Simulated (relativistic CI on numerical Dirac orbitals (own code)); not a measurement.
Rn39+: sensitivity of the levels to the model

Base calculation: Dirac-Coulomb-Breit CI, orbitals from a KLI potential per configuration, QED by a radiative potential, unscaled Slater integrals.

Configuration list (outside the closed core [Ar] 3d10): 4s2.4p6.4d10.4f, 4s2.4p6.4d9.4f2, 4s2.4p6.4d10.5s, 4s2.4p5.4d10.4f2, 4s2.4p6.4d10.5p, 4s.4p6.4d10.4f2, 4s2.4p6.4d10.5d, 4s2.4p6.4d9.4f.5s, 4s2.4p6.4d10.5f, 4s2.4p6.4d9.4f.5p, 4s2.4p6.4d10.5g, 4s2.4p6.4d10.6s, 4s2.4p6.4d10.6p, 4s2.4p5.4d10.4f.5s, 4s2.4p6.4d10.6d, 4s2.4p6.4d9.4f.5f, 4s2.4p6.4d10.6f, 4s2.4p6.4d10.7s, 4s.4p6.4d10.5s2, 4s2.4p6.4d10.7p, 4s2.4p5.4d10.4f.5d, 4p6.4d10.4f3, 4p6.4d9.4f4, 4p5.4d10.4f4. Double excitations out of closed p, d and f shells are left out; levels of such configurations are missing from the list, as are those of other unlisted configurations, and high levels can miss mixing partners. These lack a partner that the ground configuration has and come out too high: 4s2.4p6.4d9.4f.5s, 4s2.4p6.4d9.4f.5p, 4s2.4p5.4d10.4f.5s, 4s2.4p6.4d9.4f.5f, 4s2.4p5.4d10.4f.5d.

Variants: (1) valence Slater integrals scaled by 0.9; (2) Breit term removed; (3) one mean potential for all configurations. Shifts of the energy above 4s2.4p6.4d10.4f 2F°_5/2, in cm⁻¹, for the lowest level and the first level of each name with at least 55 % of one term (blank where a level changes its place among those of its configuration and J or its character, or is not in the variant):

```tsv
Level	Base	Δ(1)	Δ(2)	Δ(3)
4s2.4p6.4d10.4f 2F°_5/2	0	0	0	0
4s2.4p6.4d10.4f 2F°_7/2	81247	+2	+3286	-132
4s2.4p6.4d9.4f2 4F_3/2	2034561	+12720	+4883	-513
4s2.4p6.4d9.4f2 4P_1/2	2137403	+3157	+4856	-453
4s2.4p6.4d9.4f2 4K_15/2	2141820	+8259	+10944	-633
4s2.4p6.4d9.4f2 4K_17/2	2174060	+6499	+13257	-690
4s2.4p6.4d9.4f2 2D_3/2	2190763	+3591	+7512	-599
4s2.4p6.4d9.4f2 2L_17/2	2233399	+4957	+14087	-778
4s2.4p6.4d9.4f2 4I_15/2	2237024	+2472	+12558	-680
4s2.4p6.4d9.4f2 2K_15/2	2302615	-3334	+12376	-666
```

At this charge energies of transitions that change n are usually good to better than 1 %, and those within a shell (Δn = 0) to a few per cent.

Ionisation energy from the two ground configurations alone: base 1706.83 eV; Breit term removed 1707.19 eV. The NIST ASD value (theoretical) is 1720 eV.

LS names give the leading component of a level, which can be under half, so a name can repeat, a term be missing and a line seem to break the LS rules.

Time and hardware: 4 timed runs behind this took 2.9 to 4.1 s of wall time each, on one thread of Arm Neoverse N1. The hosts were shared with other jobs, which can slow a run.
